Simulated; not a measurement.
A nudged elastic band was laid between two geometries of AlCl$_{2}$FH$_{2}$ (6 atoms, charge 0, multiplicity 1).

Theory: RKS PBE0-D4/def2-SVP.

* movable images: 7
* climbing image: yes
* spring: 5.0 eV/Å²
* optimiser: quadratic models (default)
* start path: through a guess of the saddle point
* force threshold: 0.03 eV/Å
* iteration limit: 60
* end points: relaxed

Image 0:

```xyz
6
Properties=species:S:1:pos:R:3
Al 0.010 0.055 0.068
H 0.004 0.594 1.556
Cl 1.807 0.088 -1.029
Cl -1.795 0.015 -1.016
F 0.050 -1.859 0.780
H 0.052 -1.791 1.713
```

Image 8:

```xyz
6
Properties=species:S:1:pos:R:3
Al 0.021 -0.685 -0.264
H 0.036 0.185 1.741
Cl 1.802 0.260 -0.779
Cl -1.805 0.169 -0.779
F 0.058 -2.259 0.258
H 0.015 -0.569 1.895
```

Question: What changes between the two ends?

Answer: Bonds broken: Al1–H2, F5–H6. Bonds formed: H2–H6. AlCl2FH2 becomes AlCl2F + H2.

Question: Give the energies along the band, and the barrier.

Answer: The forces met the threshold. The highest image is number 3 of 0 to 8, 12.7 kJ/mol above the first end and 112.3 kJ/mol above the last; the last end lies 99.6 kJ/mol below the first. A vibrational analysis at the climbing image gives one clearly imaginary mode, 637i cm⁻¹: a first-order saddle point. The orbitals stay closed-shell, which can raise the energy where a bond breaks towards radicals; this wasn't checked here.

```tsv
image	path coordinate (Å)	energy (kJ/mol)	Al1–H2 (Å)	F5–H6 (Å)	H2–H6 (Å)
0	0.00	0.0	1.58	0.94	2.39
1	0.31	1.7	1.59	0.94	1.98
2	0.61	6.3	1.62	0.97	1.58
3	0.92	12.7	1.68	1.07	1.21
4	1.16	-7.4	1.77	1.30	0.97
5	1.41	-54.2	1.89	1.56	0.83
6	1.65	-84.6	2.04	1.82	0.78
7	1.90	-97.0	2.15	2.09	0.77
8	2.14	-99.6	2.19	2.35	0.77
```

Question: What is the geometry of the highest image?

Answer: 
```xyz
6
Properties=species:S:1:pos:R:3
Al 0.017 -0.207 -0.018
H 0.016 0.085 1.637
Cl 1.826 0.160 -0.992
Cl -1.813 0.091 -0.976
F 0.047 -1.902 0.842
H 0.035 -1.125 1.580
```

Question: What are the harmonic wavenumbers there?

Answer: 637i, 144, 146, 238, 458, 482, 632, 700, 1138, 1192, 1701, 2184 cm⁻¹.

The run took 3.5 min on 1 thread of Arm Neoverse V1, on a shared host, peak memory 0.15 GiB.
